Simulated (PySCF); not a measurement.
**Substituent chemical shifts**

Parent skeleton `[CH3:1][N:2]([SiH3:3])[CH2:4][SiH3:5]`; one hydrogen on atom 5 is replaced by X. Hydrogens on one atom are averaged.

How the numbers were obtained: GFN2-xTB geometry, GIAO PBE0/pcSseg-1 shieldings, in PySCF (rapidly exchanging positions averaged, non-relativistic Hamiltonian, no solvent model, single conformer).

Scale: ¹³C and ²⁹Si and ¹H against TMS; ¹⁵N vs NH3 (reference shieldings calculated alike).

Known members:
```csv
X,C1,N2,Si3,C4,Si5,H(C1),H(Si3),H(C4),H(Si5)
OCHO,40.9,6.9,-45.0,45.6,-29.7,2.92,4.73,2.88,5.12
NHSiH3,40.7,7.1,-47.4,44.9,-41.1,2.73,4.81,2.78,4.88
OC2H5,41.1,6.3,-46.0,46.0,-40.1,2.72,4.72,2.69,4.99
isopropenyl,41.4,12.3,-48.2,42.0,-48.8,2.83,4.71,2.89,4.31
CF3,42.8,5.7,-44.8,41.1,-60.9,2.70,4.65,3.31,4.39
```

Four more derivatives gave (δ, ppm):
| compound | C1 | N2 | Si3 | C4 | Si5 | H(C1) | H(Si3) | H(C4) | H(Si5) |
| --- | --- | --- | --- | --- | --- | --- | --- | --- | --- |
| 1 | 42.3 | 9.2 | -47.1 | 43.5 | -76.0 | 2.82 | 4.68 | 3.15 | 4.81 |
| 2 | 41.8 | 9.8 | -44.3 | 41.7 | -49.0 | 2.62 | 4.70 | 2.88 | 4.44 |
| 3 | 40.6 | 3.0 | -43.1 | 39.7 | -54.7 | 2.56 | 4.66 | 2.61 | 4.47 |
| 4 | 42.5 | 9.9 | -47.0 | 44.9 | -84.8 | 2.71 | 4.65 | 3.07 | 4.56 |

Problem. Their substituents are 2-furyl, CONH2, PH2, ethynyl. Which is which?

Solution. 1: X = 2-furyl (CN([SiH3])C[SiH2]c1ccco1); 2: X = CONH2 (CN([SiH3])C[SiH2]C(N)=O); 3: X = PH2 (CN([SiH3])C[SiH2]P); 4: X = ethynyl (C#C[SiH2]CN(C)[SiH3]).

Experimental scales use liquid or dissolved standards, which lie at an offset from isolated NH3 (liquid NH3: subtract about 20 ppm).

Run times: 9 timed runs behind this (PBE0/pcSseg-1 NMR shielding; inputs of 18 to 23 atoms) took 90 s to 3.1 min of wall time each (median 2.2 min), on one thread of Intel Xeon at 2.5 GHz. The hosts were shared with other jobs.
